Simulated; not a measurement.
System: CF, charge 1, multiplicity 1. 
Coordinates optimised at B3LYP-D3(BJ)/def2-TZVP:
```xyz
2

C      0.0000     0.0000    -0.6936
F      0.0000     0.0000     0.4624
```
Charge +1, spin multiplicity 1.

Basis-set convergence of Hartree-Fock and CCSD correlation energies (hartree) with the program. Correlated levels leave the core frozen; radicals and triplets are spin-unrestricted; no spin-orbit term is included. No relativistic terms.

```json
[
 {"basis": "cc-pVDZ", "functions": "28", "E(HF)": "-136.85262", "E(corr, CCSD)": "-0.29257"},
 {"basis": "cc-pVTZ", "functions": "60", "E(HF)": "-136.89992", "E(corr, CCSD)": "-0.36109"},
 {"basis": "cc-pVQZ", "functions": "110", "E(HF)": "-136.91095", "E(corr, CCSD)": "-0.38626"},
 {"basis": "cc-pV5Z", "functions": "182", "E(HF)": "-136.91367", "E(corr, CCSD)": "-0.39544"}
]
```

Q: Extrapolate the correlation energy of the two largest sets (X = 4 and 5) as X^-3.

A: E(corr) = (125·(-0.39544) - 64·(-0.38626))/61 = -0.4051 Eh, an estimate of the basis-set limit. The largest set recovers 97.6 % of it.
